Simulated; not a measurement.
Ionisation ladder of hassium, from Hs to Hs6+. Each ion is in the ground configuration listed by NIST, and IE = E(next ion) - E(this ion). Method: Dirac Kohn-Sham, BLYP, spin-unpolarised, spherical densities, finite nucleus; open shells are shared between the two j in proportion to 2j + 1; Fermi nuclear charge, rms radius 5.97 fm (estimated from 0.836 A^(1/3) + 0.57 fm); computed with a radial shooting solver on a logarithmic mesh with Libxc functionals.

| species | configuration | IE, Delta-SCF (eV) | -e(HOMO) (eV) | HOMO | IE, NIST (eV) | kind | error (eV) |
|---|---|---|---|---|---|---|---|
| Hs | [Rn] 5f14 6d6 7s2 | 9.450 | 4.355 | 6d5/2 | 7.6 | semi-emp. | +1.850 |
| Hs+ | [Rn] 5f14 6d5 7s2 | 19.613 | 13.173 | 6d5/2 | 18.2 | semi-emp. | +1.413 |
| Hs2+ | [Rn] 5f14 6d5 7s1 | 28.315 | 22.007 | 6d5/2 | 29.3 | semi-emp. | -0.985 |
| Hs3+ | [Rn] 5f14 6d4 7s1 | 37.936 | 32.875 | 6d5/2 | 37.7 | semi-emp. | +0.236 |
| Hs4+ | [Rn] 5f14 6d4 | 50.225 | 43.034 | 6d5/2 | 51.2 | semi-emp. | -0.975 |
| Hs5+ | [Rn] 5f14 6d3 | 62.946 | 55.326 | 6d5/2 | 64.0 | semi-emp. | -1.054 |
| Hs6+ | [Rn] 5f14 6d2 | 76.277 | 68.264 | 6d5/2 | 78.1 | semi-emp. | -1.823 |

Reference values: NIST Atomic Spectra Database (exp. = measured, semi-emp. = semi-empirical, theory = theoretical value adopted there). The ionisation energy per charge of the ion left behind rises most, in proportion, at Hs4+ ([Rn] 5f14 6d4), from 9.484 to 10.045 eV. Against the entries that are not theoretical the mean signed error is +3.4 % and the largest +24.3 %. Spin polarisation and multiplet splitting are left out, so open shells lie too high by an amount that depends on their filling. Sharing an open shell by 2j + 1 raises it above the true ground level by a part of the spin-orbit splitting, which enters the differences from NIST.

Beside tabulated values, note that spin-unpolarised runs miss the spin-polarisation part of the exchange energy of open shells.

Timing: 8 timed runs behind this took 0.22 to 3.5 s of wall time each (median 0.23 s), on one thread (processor not recorded).
